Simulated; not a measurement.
The numbers below are computed, except where a source is named.
All-electron atom: Np XIII in [Hg] 6p1 (the NIST ground configuration).

Code: a radial shooting solver on a logarithmic mesh with Libxc functionals. Model: scalar-relativistic Kohn-Sham, r2SCAN, spin-unpolarised, spherical densities, finite nucleus; meta-GGA in the generalised Kohn-Sham scheme; Fermi nuclear charge, rms radius 5.7436 fm.

Energy parts (hartree):
| part | energy |
|---|---|
| total | -28716.2257 |
| kinetic | 33888.2883 |
| electron-nucleus | -72216.9886 |
| Hartree | 10086.8142 |
| exchange-correlation | -474.3395 |

Orbitals (lengths in bohr, moments of r in powers of bohr; <r^-3> diverges for s and p1/2):
\begin{tabular}{lrrrr}
orbital & occ. & eigenvalue (hartree) & <r^-3> & <r^4> \\ \hline
1s & 2 & -4386.070 & - & 1.852e-07 \\
2s & 2 & -830.6776 & - & 0.00002521 \\
2p & 6 & -689.0725 & 49760 & 0.00002319 \\
3s & 2 & -216.3820 & - & 0.0008865 \\
3p & 6 & -177.0329 & 12150 & 0.001066 \\
3d & 10 & -143.2855 & 1333 & 0.0008264 \\
4s & 2 & -61.06590 & - & 0.01776 \\
4p & 6 & -48.16109 & 3216 & 0.02471 \\
4d & 10 & -35.27570 & 323.1 & 0.03097 \\
4f & 14 & -21.72372 & 72.51 & 0.03486 \\
5s & 2 & -18.99426 & - & 0.3096 \\
5p & 6 & -14.93247 & 784.6 & 0.4904 \\
5d & 10 & -10.59320 & 68.15 & 0.8785 \\
6s & 2 & -7.82447 & - & 4.362 \\
6p & 1 & -6.48472 & 220.2 & 7.037 \\
\end{tabular}

The highest occupied level is 6p at -176.46 eV. The density falls to 0.001 e/bohr^3 at r = 2.53 bohr. For comparison, the ionisation energy in NIST's Atomic Spectra Database is 196 eV (theoretical). In exact Kohn-Sham theory the highest level is minus the ionisation energy; the functional's error, spin-orbit coupling or QED terms that a run lacks, the filling of open shells and the uncertainty of a tabulated value can all part the two.

Beside tabulated values, note that spin-unpolarised runs miss the spin-polarisation part of the exchange energy of open shells, and scalar-relativistic runs lack spin-orbit coupling.

Timing: the calculation behind this took 0.14 s (wall time) on one thread (processor not recorded).
